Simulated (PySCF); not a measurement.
Bonds (- single, = double, # triple, : aromatic): N1#C2 1.159 Å, C2-C3 1.346 Å, C3#C4 1.221 Å, C4-C5 1.401 Å, C5-C6 1.685 Å, C6=O7 1.218 Å, C6-O8 1.218 Å. C5 carries H9, H10. Formal charges: O8 -1.

Total charge -1.

Geometry: GFN2-xTB; GIAO shifts from PySCF 2.14, gas phase, non-relativistic, averaged over equivalent atoms.

At PBE0/6-31G* (116 basis functions, 12 s wall time on 1 thread of an Arm Neoverse V2, shared host):
| atoms | δ (ppm) |
| --- | --- |
| N1 | 239.8 |
| C6 | 140.7 |
| C2 | 101.7 |
| C4 | 94.9 |
| C3 | 54.1 |
| C5 | 33.5 |
| O7/O8 | 295.6 |
| H9/H10 | 2.54 |

δ = σ(ref) − σ, references computed at the same level: 15N (σ = 261.43 ppm) vs NH3; 13C (σ = 196.39 ppm) and 1H (σ = 32.41 ppm) against TMS; 17O (σ = 325.96 ppm) vs H2O.

Q: Estimate the result of repeating the calculation with KT2/pcSseg-1.

A: 
```csv
atoms,δ at KT2/pcSseg-1,change
N1,266.6,+26.8
C6,145.8,+5.1
C2,105.9,+4.2
C4,99.9,+5.0
C3,55.2,+1.1
C5,34.9,+1.4
O7/O8,348.2,+52.6
H9/H10,3.11,+0.57
```

Scale: 15N (σ = 266.52 ppm) against NH3; TMS for 13C (σ = 185.60 ppm) and 1H (σ = 31.62 ppm); 17O (σ = 332.32 ppm) against H2O (reference shieldings calculated alike).

The largest change is at O7/O8 (carboxylate oxygen). Cost: 146 basis functions, 19 s wall time on 1 thread of an Arm Neoverse V2, shared host. The order of the carbon signals is the same at both levels.

Unscaled 17O shifts of doubly bonded oxygen tend to come out too high, by tens of ppm or more. Experimental scales use liquid or dissolved standards, which lie at an offset from isolated NH3 (liquid NH3: subtract about 20 ppm) and H2O (liquid H2O: subtract about 36 ppm). Unscaled 15N shifts of sp2 nitrogen often come out too high even then, by a few to some tens of ppm.
